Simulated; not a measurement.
Problem. All-electron atom: Sg3+ in [Rn] 5f14 6d3. Method: scalar-relativistic Kohn-Sham, B86b exchange with PBE correlation, spin-polarised, spherical densities, point nucleus; open shells are filled with parallel spins first (spin-orbit coupling, left out, can overturn this in heavy ions); computed with a radial shooting solver on a logarithmic mesh with Libxc functionals. Some entries of the table are withheld. Estimate them.

orbital,occ.,eigenvalue (eV),<1/r> (bohr^-1)
1s down,1,-166575.1,165.8
1s up,1,-166575.1,165.8
2s up,1,-33042.05,39.04
2s down,1,-33041.97,39.04
2p up,3,-25627.01,29.09
2p down,3,-25626.94,29.09
3s up,1,-8727.572,14.05
3s down,1,-8727.554,14.05
3p up,3,-6734.878,11.35
3p down,3,-6734.860,11.35
3d up,5,-5406.763,10.31
3d down,5,-5406.718,10.31
4s up,1,-2428.155,6.147
4s down,1,-2428.099,6.147
4p up,3,-1783.144,5.115
4p down,3,-1783.095,5.115
4d up,5,-1276.971,4.596
4d down,5,-1276.911,4.596
4f up,7,-785.5436,4.249
4f down,7,-785.4879,4.249
5s up,1,-610.1640,2.878
5s down,1,-610.0233,2.878
5p up,3,-399.9616,2.389
5p down,3,-399.8463,2.388
5d up,5,-221.2092,2.022
5d down,5,-221.1000,2.023
6s up,1,-119.4829,1.248
6s down,1,-118.7168,1.255
6p up,3,-68.6166,0.9521
6p down,3,-67.0443,0.9625
5f up,7,-57.7552,(1)
5f down,7,-57.3727,(2)
6d up,3,-30.0506,0.6394
6d down,0,-27.7742,0.6424

Solution. 
(1) 5f up <1/r> (bohr^-1): 1.519
(2) 5f down <1/r> (bohr^-1): 1.527

Run time: the calculation behind this took 0.42 s of wall time on one thread (processor not recorded).
